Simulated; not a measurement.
Consider the substitution at a C–Si bond: `[SiH3]C1O[SiH2]O1` + HCl → `ClC1O[SiH2]O1` + SiH₄.

Gas-phase electronic energies from the program, PBE0-D4/def2-TZVP geometries. CCSD(T)/CBS adds triple-zeta CCSD(T) − MP2 to the extrapolated MP2 energy (def2 sets, frozen cores). This one scheme is used for every species. DFT in def2-TZVPP. B3LYP here is the variant with VWN-RPA as its local correlation; programs differ in this.

```csv
level,ΔE (kJ/mol),difference from CCSD(T)/CBS
PBE-D4,7.3,-8.8
r2SCAN-D4,6.7,-9.4
B3LYP-D4,12.0,-4.1
PBE0,7.2,-8.9
HF/def2-TZVPP,7.7,-8.4
MP2/def2-TZVPP,12.8,-3.3
CCSD/def2-TZVPP,15.6,-0.5
CCSD(T)/def2-TZVPP,14.1,-2.0
SCS-MP2/def2-QZVPP,13.8,-2.3
MP2/CBS(def2),14.7,-1.4
CCSD(T)/CBS,16.1,0
```

Largest T1 diagnostic among the species: 0.013.

The D4 term adds +3.9 kJ/mol with B3LYP and +2.4 kJ/mol with PBE0; it sums over pairs of atoms, weighted by their polarisabilities, and B3LYP, whose exchange is more repulsive, gets the larger term. In def2-TZVPP, CCSD(T) changes the Hartree–Fock value by +6.5 kJ/mol (the triples alone add −1.5 kJ/mol) and MP2 changes it by +5.1 kJ/mol.

CCSD(T)/CBS has its own doubt, a few kJ/mol and more with outer-core shells, so smaller differences from it don't rank the levels.

Wall-clock times of runs on species here (2 to 11 atoms): PBE-D4/def2-TZVPP single point (4 runs), 0.25 to 3.8 s each; CCSD(T)/def2-TZVPP single point (4 runs), 0.25 s to 2.1 min each. They ran on 2 to 4 threads of Arm Neoverse V1 or Arm Neoverse V2 (where recorded). Some hosts were shared, and the program was a development build.
